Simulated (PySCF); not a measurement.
## Electronic structure of Ra⁷⁷⁺ (radium, charge +77) at the PBE level

Configuration: [Ne] 3s1, 2S determinant. Calculation: PySCF 2.14, in an uncontracted even-tempered set (16 s from 27 bohr⁻², ratio 2.5; 10 p from 35 bohr⁻², ratio 2.5; 4 d from 120 bohr⁻², ratio 2.7; 4 f from 190 bohr⁻², ratio 2.7); the non-relativistic Hamiltonian (point nucleus).

* Total energy: -15087.23 hartree
* One-electron energy: -15899.12 hartree
* Hartree (Coulomb) energy: 964.17 hartree
* Exchange-correlation energy: -152.28 hartree
* Kinetic energy: 15086.42492 hartree
* ⟨S²⟩: 0.7500
* ⟨L²⟩: 0.000
* Sum of ⟨r⟩: 0.7008 bohr
* Sum of ⟨r²⟩: 0.06981 bohr²
* Density at the nucleus (Gaussians lack the cusp): 480000 bohr⁻³
* Spin density at the nucleus: 6820 bohr⁻³

| shell | electrons | mean orbital energy (eV) | rms radius, mean of both spins (bohr) |
| --- | --- | --- | --- |
| 1s α | 1 | -98876.3 | 0.0199 |
| 1s β | 1 | -98871.9 | 0.0199 |
| 2s α | 1 | -22592.9 | 0.0767 |
| 2s β | 1 | -22586.8 | 0.0767 |
| 2p α | 3 | -22161.2 | 0.0657 |
| 2p β | 3 | -22156.1 | 0.0657 |
| 3s α | 1 | -9646.8 | 0.177 |

A non-relativistic calculation at this Z misses sizeable relativistic shifts. Spin-orbit coupling, which splits the p, d and f shells strongly at this Z, is absent.
